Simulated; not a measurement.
Species: I+. Configuration: [Kr] 4d9 5s2 5p4 6p1 (not the ground configuration).

Method: scalar-relativistic Kohn-Sham, SCAN, spin-polarised, spherical densities, finite nucleus; open shells are filled with parallel spins first (spin-orbit coupling, left out, can overturn this in heavy ions); meta-GGA in the generalised Kohn-Sham scheme; Fermi nuclear charge, rms radius 4.75 fm; computed with a radial shooting solver on a logarithmic mesh with Libxc functionals.

Energy parts (eV):
part                       energy
total                 -193606.172
kinetic                203224.945
electron-nucleus      -467263.271
Hartree                 75359.143
exchange-correlation    -4926.989

Orbitals (lengths in bohr, moments of r in powers of bohr; r(max) is where P^2 peaks):
orbital  occ.  eigenvalue (eV)   r(max)      <r^4>     <r^2>
1s up       1        -33066.36  0.01754  2.646e-06  0.001005
1s down     1        -33066.24  0.01754  2.646e-06  0.001005
2s up       1        -5148.866  0.09900  0.0004501   0.01618
2s down     1        -5148.475  0.09900  0.0004500   0.01618
2p up       3        -4620.136  0.07951  0.0003261   0.01282
2p down     3        -4619.744  0.07951  0.0003261   0.01282
3s up       1        -1066.713   0.2851    0.01916    0.1122
3s down     1        -1066.482   0.2851    0.01915    0.1122
3p up       3        -893.9814   0.2791    0.02021    0.1126
3p down     3        -893.6781   0.2791    0.02019    0.1126
3d up       5        -636.3243   0.2320    0.01774   0.09851
3d down     5        -635.8558   0.2321    0.01772   0.09848
4s up       1        -209.4282   0.6795     0.5489    0.6120
4s down     1        -207.7293   0.6798     0.5496    0.6126
4p up       3        -154.6005   0.7127     0.7484    0.7028
4p down     3        -152.9349   0.7130     0.7476    0.7030
4d up       5         -74.2256   0.7707      1.527    0.9504
4d down     4         -72.5465   0.7710      1.509    0.9471
5s up       1         -35.1010    1.646      20.69     3.754
5s down     1         -32.6227    1.630      21.42     3.796
5p up       3         -22.4410    1.868      39.40     5.085
5p down     1         -20.1487    1.900      42.10     5.235
6p up       1          -5.4224    5.271       1911     36.96

The highest occupied level is 6p up at -5.422 eV. The density falls to 0.001 e/bohr^3 at r = 4.61 bohr. The spin density at the nucleus is 0.717 e/bohr^3 (1s -0.408, 2s -0.567, 3s 1.078, 4s 0.978, 5s -0.364). The electron density at the nucleus is 2.569e+05 e/bohr^3 (large components only). Summed over all electrons, <r^2> = 80.98 bohr^2, which gives a Langevin (diamagnetic) susceptibility term of -64.1 x 10^-6 cm^3/mol.

Time and hardware: the calculation behind this took 0.48 s (wall time) on one thread (processor not recorded).
